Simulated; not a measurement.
Program: an electronic-structure code.

Input:

```yaml
crystal:
  lattice:
    - [7.67918, 0.0, 0.0]
    - [3.83959, 6.650365, 0.0]
    - [0.0, 0.0, 19.868765]
  atoms:
    - { symbol: H, position: [0.1666667, 0.1666667, 0.0503303] }
    - { symbol: H, position: [0.6666667, 0.1666667, 0.0503303] }
    - { symbol: H, position: [0.1666667, 0.6666667, 0.0503303] }
    - { symbol: H, position: [0.6666667, 0.6666667, 0.0503303] }
    - { symbol: Si, position: [0.1666667, 0.1666667, 0.1258256] }
    - { symbol: Si, position: [0.6666667, 0.1666667, 0.1258256] }
    - { symbol: Si, position: [0.1666667, 0.6666667, 0.1258256] }
    - { symbol: Si, position: [0.6666667, 0.6666667, 0.1258256] }
    - { symbol: Si, position: [-0.16891001, 0.33797473, 0.16881213] }
    - { symbol: Si, position: [0.33434394, 0.33109985, 0.15834831] }
    - { symbol: Si, position: [-0.16762189, 0.83319065, 0.16381941] }
    - { symbol: Si, position: [0.33441377, 0.83330489, 0.16384487] }
    - { symbol: Si, position: [-0.18627877, 0.37302264, 0.28934539] }
    - { symbol: Si, position: [0.35772097, 0.28304796, 0.27237951] }
    - { symbol: Si, position: [-0.16392872, 0.85697289, 0.28094445] }
    - { symbol: Si, position: [0.30769106, 0.85658246, 0.28099845] }
    - { symbol: Si, position: [-0.01782642, 0.03646145, 0.32238865], spin: 0.16 }
    - { symbol: Si, position: [0.51231586, -0.02402242, 0.32103375] }
    - { symbol: Si, position: [-0.00696381, 0.55110728, 0.33772182] }
    - { symbol: Si, position: [0.45671905, 0.55120156, 0.33808977] }
    - { symbol: H, position: [0.49509477, 0.00994697, 0.39573739] }
    - { symbol: H, position: [-0.08551155, 0.5792319, 0.40872696] }
    - { symbol: H, position: [0.50592425, 0.58040623, 0.40915531] }
    - { symbol: C, position: [0.25698505, 0.48708924, 0.32979262], spin: 0.08 }
magnetization:
  spin_polarized: true
basis:
  ecutwfc: 420.0
kpoints:
  mp_grid: { grid: [2, 2, 1] }
hamiltonian:
  xc: pbesol
  pseudopotentials: { kind: paw, paw: { folder: soft_1 } }
scf:
  occupations: { method: fermi_dirac, width: 0.02 }
  lower_state_search: "off"
neb:
  images: 5
  f_tol: 0.05
  initial_path: linear
  max_iterations: 12
  spring: { min: 2.0, max: 10.0 }
  constraints: [{ sites: [0, 1, 2, 3, 4, 5, 6, 7] }]
  final_atoms:
    - { symbol: H, position: [0.1666667, 0.1666667, 0.0503303] }
    - { symbol: H, position: [0.6666667, 0.1666667, 0.0503303] }
    - { symbol: H, position: [0.1666667, 0.6666667, 0.0503303] }
    - { symbol: H, position: [0.6666667, 0.6666667, 0.0503303] }
    - { symbol: Si, position: [0.1666667, 0.1666667, 0.1258256] }
    - { symbol: Si, position: [0.6666667, 0.1666667, 0.1258256] }
    - { symbol: Si, position: [0.1666667, 0.6666667, 0.1258256] }
    - { symbol: Si, position: [0.6666667, 0.6666667, 0.1258256] }
    - { symbol: Si, position: [-0.16558625, 0.33330492, 0.16384487] }
    - { symbol: Si, position: [0.33237809, 0.33319068, 0.16381941] }
    - { symbol: Si, position: [-0.16565608, 0.83109988, 0.15834831] }
    - { symbol: Si, position: [0.33108997, 0.83797476, 0.16881213] }
    - { symbol: Si, position: [-0.19230896, 0.35658249, 0.28099845] }
    - { symbol: Si, position: [0.33607126, 0.35697292, 0.28094445] }
    - { symbol: Si, position: [-0.14227905, 0.78304799, 0.27237951] }
    - { symbol: Si, position: [0.31372121, 0.87302267, 0.28934539] }
    - { symbol: Si, position: [-0.04328097, 0.05120159, 0.33808977] }
    - { symbol: Si, position: [0.49303617, 0.05110731, 0.33772182] }
    - { symbol: Si, position: [0.01231584, 0.47597761, 0.32103375] }
    - { symbol: Si, position: [0.48217356, 0.53646148, 0.32238865] }
    - { symbol: H, position: [0.41448843, 0.07923193, 0.40872696] }
    - { symbol: H, position: [-0.00490525, 0.509947, 0.39573739] }
    - { symbol: H, position: [0.99509475, 0.509947, 0.39573739] }
    - { symbol: C, position: [0.75698503, -0.01291073, 0.32979262] }
  order_check: false
```

Launched with:

```bash
$ dft run input.yaml --threads 2 --pin off --max-ram 5120MiB --backend cpu --events-out ev --progress --plain --runs-dir out
```

What happens?

The program refused the input.

```
Error: invalid value for `neb.final_atoms`: atoms 21 and 22 coincide, 0.00e0 Å apart — within crystal.symmetry.tolerance (1e-5 of a cell vector) on every axis, the bar that crystal.atoms meet: set the two apart
```
